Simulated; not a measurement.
Task: The curium ion Cm+, 95 electrons, occupied as [Rn] 5f7 7s2 (the NIST ground configuration). Method: scalar-relativistic Kohn-Sham, exchange-only B88, spin-polarised, spherical densities, point nucleus; open shells are filled with parallel spins first (spin-orbit coupling, left out, can overturn this in heavy ions); computed with a radial shooting solver on a logarithmic mesh with Libxc functionals. Some entries of the table are withheld. Estimate them.

orbital  occ.  eigenvalue (hartree)  <r^2> (bohr^2)  r(max) (bohr)
1s down     1             -4740.750       0.0002308       0.007486
1s up       1             -4740.750       0.0002308       0.007486
2s up       1             -901.3973        0.003430        0.04511
2s down     1             -901.3966        0.003430        0.04511
2p up       3             -736.1934        0.003148        0.03909
2p down     3             -736.1926        0.003148        0.03909
3s up       1             -230.9617         0.02199         0.1281
3s down     1             -230.9309         0.02199         0.1281
3p up       3             -185.6149         0.02404         0.1321
3p down     3             -185.5824         0.02404         0.1321
3d up       5             -149.0752         0.02010         0.1082
3d down     5             -149.0497         0.02009         0.1082
4s up       1             -60.57247          0.1006         0.2846
4s down     1             -60.55218          0.1006         0.2846
4p up       3             -45.79991          0.1190         0.3065
4p down     3             -45.78292          0.1190         0.3065
4d up       5             -31.90816          0.1291         0.3092
4d down     5             -31.88920          0.1291         0.3092
4f up       7             -17.51155          0.1251         0.2662
4f down     7             -17.48134          0.1249         0.2663
5s up       1             -14.02496          0.4206         0.5851
5s down     1             -13.92106          0.4181         0.5840
5p up       3              -9.37626          0.5396         0.6531
5p down     3              -9.24008          0.5357         0.6513
5d up       5              -4.74366          0.7376         0.7327
5d down     5              -4.57884          0.7326         0.7296
6s up       1              -2.36680           1.996          1.229
6s down     1              -2.20580           2.047          1.234
6p up       3              -1.24246           3.100          1.475
6p down     3              -1.12396           3.272          1.495
5f up       7              -0.55274           1.776         0.9199
5f down     0              -0.38797           2.008         0.9176
7s up       1                   (1)           13.45            (2)
7s down     1                   (3)           14.52            (4)

Result: 
(1) 7s up eigenvalue (hartree): -0.36929
(2) 7s up r(max) (bohr): 3.043
(3) 7s down eigenvalue (hartree): -0.34890
(4) 7s down r(max) (bohr): 3.158

Cost: the run behind this took 0.37 s (wall time) on one thread (processor not recorded).
